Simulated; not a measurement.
A set of 12 reactions (isomerisation), with CCSD(T)/CBS values in kJ/mol:

```json
{"reaction": "`[F][Al]1[CH2][SiH2][CH2]1` → `C=[CH][Al]([F])[SiH3]`", "ΔE": "100.8"}
{"reaction": "`CC1=C(C)B1` → `C=C1CB1C`", "ΔE": "74.0"}
{"reaction": "`[SiH3]OC([SiH3])S` → `O[SiH2]SC[SiH3]`", "ΔE": "-153.9"}
{"reaction": "`C=CB(N)CF` → `BC(=C)NCF`", "ΔE": "190.0"}
{"reaction": "`OC1(F)N[SiH2]1` → `NC(=O)[SiH2]F`", "ΔE": "-296.2"}
{"reaction": "`CN1[SiH2]C1O` → `CN[SiH2]C=O`", "ΔE": "-107.2"}
{"reaction": "`O=CCB(F)F` → `FB(F)C1CO1`", "ΔE": "107.3"}
{"reaction": "`C/N=C\\[SiH3]` → `N/C=C/[SiH3]`", "ΔE": "-59.2"}
{"reaction": "`O=C[SiH](O)Cl` → `O[Si@@H]1O[C@@H]1Cl`", "ΔE": "109.4"}
{"reaction": "`CN1[SiH2]C1O` → `C1CO[SiH2]N1`", "ΔE": "-269.0"}
{"reaction": "`[CH3][SnH]([F])[SiH2]F` → `[CH3][Sn]([F])([F])[SiH3]`", "ΔE": "36.8"}
{"reaction": "`[SiH3]OC([SiH3])S` → `[SiH3]OCS[SiH3]`", "ΔE": "-60.8"}
```

Gas-phase electronic energies from the program, PBE0-D4/def2-TZVP geometries. CCSD(T)/CBS is the MP2 limit (def2-TZVPP, def2-QZVPP) plus CCSD(T) − MP2 in def2-TZVPP, frozen cores. Double bonds are as drawn, so ΔE can hold a change between cis and trans. DFT in def2-TZVPP. Elements past krypton have def2 core potentials. For Sn outer-core shells are correlated without core-valence functions, which leaves a few kJ/mol of doubt a bond. Each species was taken in one conformer, which may not be the lowest.

Task: Give the mean, mean absolute and largest difference (level minus CCSD(T)/CBS, kJ/mol) for: PBE-D4, ωB97M-V, B2PLYP, r2SCAN, PBE0, HF/def2-TZVPP, MP2/def2-TZVPP, SCS-MP2/def2-TZVPP, CCSD/def2-TZVPP, CCSD(T)/def2-TZVPP, HF/def2-QZVPP, SCS-MP2/def2-QZVPP, HF/CBS(def2), MP2/CBS(def2). (Best estimate.)

Result: Computed: 
```json
{"level": "PBE-D4", "mean": "3.0", "mean absolute": "10.8", "largest": "38.1"}
{"level": "ωB97M-V", "mean": "2.9", "mean absolute": "4.0", "largest": "13.6"}
{"level": "B2PLYP", "mean": "-0.5", "mean absolute": "4.6", "largest": "-11.7"}
{"level": "r2SCAN", "mean": "0.7", "mean absolute": "6.6", "largest": "15.2"}
{"level": "PBE0", "mean": "2.2", "mean absolute": "7.8", "largest": "17.9"}
{"level": "HF/def2-TZVPP", "mean": "-4.8", "mean absolute": "20.8", "largest": "-38.5"}
{"level": "MP2/def2-TZVPP", "mean": "1.1", "mean absolute": "5.1", "largest": "18.5"}
{"level": "SCS-MP2/def2-TZVPP", "mean": "0.0", "mean absolute": "4.2", "largest": "-9.9"}
{"level": "CCSD/def2-TZVPP", "mean": "0.8", "mean absolute": "3.9", "largest": "6.9"}
{"level": "CCSD(T)/def2-TZVPP", "mean": "1.2", "mean absolute": "2.6", "largest": "6.4"}
{"level": "HF/def2-QZVPP", "mean": "-5.3", "mean absolute": "20.9", "largest": "-38.6"}
{"level": "SCS-MP2/def2-QZVPP", "mean": "-0.9", "mean absolute": "3.5", "largest": "-11.1"}
{"level": "HF/CBS(def2)", "mean": "-5.4", "mean absolute": "20.9", "largest": "-38.6"}
{"level": "MP2/CBS(def2)", "mean": "-0.1", "mean absolute": "6.7", "largest": "22.3"}
```

The largest T1 diagnostic in the set is 0.015, for `NC(=O)[SiH2]F` (customary mark 0.02).

CCSD(T)/CBS is a level of theory with its own doubt, and the functionals carry their triple-zeta basis error, so these figures describe this set and don't rank the functionals.

Wall times of runs on species here (8 to 13 atoms): PBE-D4/def2-TZVPP single point (22 runs), 1.7 to 4.4 s each on 2 to 4 threads; PBE0-D4/def2-TZVPP single point (22 runs), 1.8 to 6 s each on 2 to 4 threads; wB97M-V/def2-TZVPP single point (22 runs), 5.5 to 21 s each on 2 to 4 threads; MP2/def2-QZVPP single point (22 runs), 3.1 to 57 s each on 2 to 4 threads, plus one NVIDIA H100 GPU for 2 of the runs; CCSD(T)/def2-TZVPP single point (22 runs), 3.6 s to 8.3 min each on 2 to 4 threads, plus one NVIDIA H100 GPU for 2 of the runs; PBE0-D4/def2-TZVP vibrational analysis (10 runs), 1.8 to 3.8 min each on 2 to 4 threads. They ran on various AMD EPYC, Arm Neoverse and Intel Xeon processors (where recorded). Some hosts and some GPUs were shared, and the program was a development build.
